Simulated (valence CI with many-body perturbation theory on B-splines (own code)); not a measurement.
# E1 transitions of Ra LXXXII

Method: configuration interaction combined with many-body perturbation theory (CI+MBPT): five valence electrons over a frozen Dirac-Fock core [He], radial functions for each j: 9 s, 9 p, 8 d, 6 f, 3 g, 1 h, with the one-electron correlation potential Σ1, the two-electron term Σ2, the three-electron term Σ3, Breit, model QED; selected CI, second order for the rest (own B-spline code, finite nucleus).

No measured spectrum was set against this ion. As an estimate, large intervals hold to a few tenths of a per cent, small ones and those within an open d or f shell to about a per cent. Among the levels kept, up to 1200 cm⁻¹ of a level comes from second order outside the variational space, and about a tenth of that is noise between levels of different J, which matters for small intervals.

Lines 101 to 150 of 256 in falling wavelength, among levels below 17485 eV, chosen from the strongest by gf and those to the six lowest levels. Wavelengths and rates use the calculated energies. Electric multipoles are in the length gauge, E1 and E2 with the static RPA response of the core. Weak lines are less certain than strong ones. Lines between different terms over intervals too small for the method are left out, as are lines whose strength nearly cancels. The highest levels of a list are the least certain.

Levels are named by their leading jj configuration (3d3/2^4 stands for four electrons in 3d with j = 3/2), which in mixed levels can hold well under half, so a name can repeat and another be missing. Letters in brackets count levels of one name in rising energy.

```csv
λ vac (nm),Upper,Lower,A (s⁻¹),S (a.u.)
0.3325,(2s 2p1/2^2 2p3/2 3p1/2) J=1/2,(2s^2 2p1/2^2 3p1/2) J=1/2,7.62e+13,2.76e-03
0.3324,(2s 2p1/2^2 2p3/2 3s) J=1/2,(2s^2 2p1/2^2 3s) J=1/2,7.58e+13,2.75e-03
0.3324,(2s 2p1/2^2 2p3/2 3p1/2) J=3/2 [b],(2s^2 2p1/2^2 3p1/2) J=1/2,7.46e+13,5.41e-03
0.3314,(2s 2p1/2^2 2p3/2 3p3/2) J=3/2 [b],(2s^2 2p1/2^2 3p3/2) J=3/2,7.24e+13,5.20e-03
0.3314,(2s 2p1/2^2 2p3/2 3d3/2) J=1/2 [b],(2s^2 2p1/2^2 3d3/2) J=3/2,7.88e+13,2.83e-03
0.3313,(2s 2p1/2^2 2p3/2 3s) J=3/2 [b],(2s^2 2p1/2^2 3s) J=1/2,7.03e+13,5.04e-03
0.3309,(2s 2p1/2^2 2p3/2 3p3/2) J=1/2 [b],(2s^2 2p1/2^2 3p3/2) J=3/2,7.39e+13,2.64e-03
0.3291,(2s 2p1/2^2 2p3/2^2) J=1/2,(2s^2 2p1/2^2 2p3/2) J=3/2,6.00e+13,2.11e-03
0.3290,(2s 2p1/2^2 2p3/2^2) J=3/2,(2s^2 2p1/2^2 2p3/2) J=3/2,1.15e+14,8.07e-03
0.3274,(2s 2p1/2 2p3/2^3) J=3/2 [b],(2s^2 2p1/2 2p3/2^2) J=5/2,9.59e+13,6.65e-03
0.3260,(2s 2p1/2 2p3/2^3) J=1/2,(2s^2 2p1/2 2p3/2^2) J=3/2,9.97e+13,3.41e-03
0.3255,(2s 2p1/2 2p3/2^3) J=3/2 [b],(2s^2 2p1/2 2p3/2^2) J=3/2,4.76e+12,3.24e-04
0.3215,(2p1/2^2 2p3/2^3) J=3/2,(2s 2p1/2^2 2p3/2^2) J=5/2,3.05e+13,2.00e-03
0.1813,(2s 2p1/2 2p3/2^3) J=3/2 [a],(2s^2 2p1/2^2 2p3/2) J=3/2,4.44e+10,5.23e-07
0.1802,(2s 2p1/2 2p3/2^3) J=5/2,(2s^2 2p1/2^2 2p3/2) J=3/2,5.26e+09,9.11e-08
0.1778,(2s 2p1/2 2p3/2^3) J=1/2,(2s^2 2p1/2^2 2p3/2) J=3/2,2.04e+11,1.13e-06
0.1777,(2s 2p1/2 2p3/2^3) J=3/2 [b],(2s^2 2p1/2^2 2p3/2) J=3/2,1.15e+11,1.28e-06
0.1771,(2s 2p3/2^4) J=1/2,(2s^2 2p1/2 2p3/2^2) J=3/2,2.68e+11,1.47e-06
0.1413,(2s^2 2p1/2^2 3p1/2) J=1/2,(2s 2p1/2^2 2p3/2^2) J=1/2,5.88e+10,1.64e-07
0.1357,(2s^2 2p1/2^2 3s) J=1/2,(2s^2 2p1/2 2p3/2^2) J=1/2,1.40e+10,3.44e-08
0.1275,(2s^2 2p1/2^2 3p3/2) J=3/2,(2s 2p1/2^2 2p3/2^2) J=1/2,2.16e+10,8.82e-08
0.1257,(2s^2 2p1/2^2 3p3/2) J=3/2,(2s 2p1/2^2 2p3/2^2) J=5/2,1.23e+11,4.81e-07
0.1199,(2s^2 2p1/2^2 3d3/2) J=3/2,(2s^2 2p1/2 2p3/2^2) J=1/2,2.25e+10,7.64e-08
0.1188,(2s^2 2p1/2^2 3d3/2) J=3/2,(2s^2 2p1/2 2p3/2^2) J=3/2,5.36e+10,1.78e-07
0.1164,(2s^2 2p1/2^2 3d5/2) J=5/2,(2s^2 2p1/2 2p3/2^2) J=5/2,6.24e+09,2.91e-08
0.1036,(2s^2 2p1/2 2p3/2 3p1/2) J=3/2 [a],(2s 2p1/2^2 2p3/2^2) J=1/2,1.10e+11,2.42e-07
0.1029,(2s^2 2p1/2 2p3/2 3p1/2) J=3/2 [b],(2s 2p1/2^2 2p3/2^2) J=1/2,1.10e+12,2.37e-06
0.1024,(2s^2 2p1/2 2p3/2 3p1/2) J=3/2 [a],(2s 2p1/2^2 2p3/2^2) J=5/2,6.06e+10,1.28e-07
0.1023,(2s^2 2p1/2 2p3/2 3p1/2) J=5/2,(2s 2p1/2^2 2p3/2^2) J=5/2,3.67e+11,1.16e-06
0.1018,(2s^2 2p1/2 2p3/2 3p1/2) J=3/2 [b],(2s 2p1/2^2 2p3/2^2) J=5/2,1.40e+12,2.92e-06
0.1010,(2s 2p1/2^2 2p3/2 3s) J=3/2 [a],(2s 2p1/2^2 2p3/2^2) J=1/2,1.86e+14,3.79e-04
0.1005,(2s^2 2p1/2 2p3/2 3s) J=3/2 [a],(2s^2 2p1/2 2p3/2^2) J=1/2,1.44e+12,2.88e-06
0.1004,(2s^2 2p1/2 2p3/2 3s) J=1/2,(2s^2 2p1/2 2p3/2^2) J=1/2,1.93e+14,1.92e-04
0.1003,(2s^2 2p1/2 2p3/2 3s) J=3/2 [b],(2s^2 2p1/2 2p3/2^2) J=1/2,1.91e+14,3.80e-04
0.1003,(2s 2p1/2^2 2p3/2 3s) J=1/2,(2s 2p1/2^2 2p3/2^2) J=3/2,4.67e+14,4.65e-04
0.1003,(2s 2p1/2^2 2p3/2 3s) J=1/2,(2s 2p1/2^2 2p3/2^2) J=1/2,1.98e+14,1.98e-04
0.1002,(2s 2p1/2^2 2p3/2 3s) J=3/2 [b],(2s 2p1/2^2 2p3/2^2) J=3/2,2.46e+14,4.89e-04
0.1002,(2s 2p1/2^2 2p3/2 3s) J=3/2 [b],(2s 2p1/2^2 2p3/2^2) J=1/2,2.56e+11,5.08e-07
0.1002,(2s 2p1/2^2 2p3/2 3s) J=5/2,(2s 2p1/2^2 2p3/2^2) J=5/2,2.67e+14,7.95e-04
0.09997,(2s^2 2p1/2^2 3s) J=1/2,(2s^2 2p1/2^2 2p3/2) J=3/2,5.61e+14,5.54e-04
0.09993,(2s^2 2p1/2 2p3/2 3s) J=3/2 [a],(2s^2 2p1/2 2p3/2^2) J=5/2,5.13e+13,1.01e-04
0.09986,(2s 2p1/2^2 2p3/2 3s) J=3/2 [a],(2s 2p1/2^2 2p3/2^2) J=5/2,4.23e+14,8.32e-04
0.09978,(2s^2 2p1/2 2p3/2 3s) J=5/2,(2s^2 2p1/2 2p3/2^2) J=5/2,2.67e+14,7.85e-04
0.09976,(2s^2 2p1/2 2p3/2 3s) J=3/2 [a],(2s^2 2p1/2 2p3/2^2) J=3/2,2.38e+14,4.67e-04
0.09971,(2s^2 2p1/2 2p3/2 3s) J=3/2 [b],(2s^2 2p1/2 2p3/2^2) J=5/2,4.05e+14,7.93e-04
0.09965,(2s^2 2p1/2 2p3/2 3s) J=1/2,(2s^2 2p1/2 2p3/2^2) J=3/2,4.72e+14,4.61e-04
0.09961,(2s^2 2p1/2 2p3/2 3s) J=5/2,(2s^2 2p1/2 2p3/2^2) J=3/2,1.89e+13,5.52e-05
0.09953,(2s^2 2p1/2 2p3/2 3s) J=3/2 [b],(2s^2 2p1/2 2p3/2^2) J=3/2,6.96e+13,1.35e-04
0.09908,(2s 2p1/2^2 2p3/2 3s) J=3/2 [b],(2s 2p1/2^2 2p3/2^2) J=5/2,3.95e+13,7.58e-05
0.09612,(2s 2p1/2^2 2p3/2 3p1/2) J=3/2 [a],(2s^2 2p1/2 2p3/2^2) J=1/2,1.08e+11,1.90e-07
```

Run time: the calculation behind this needed 2.9 min of wall time on one thread of Arm Neoverse V1. The host was shared with other jobs.
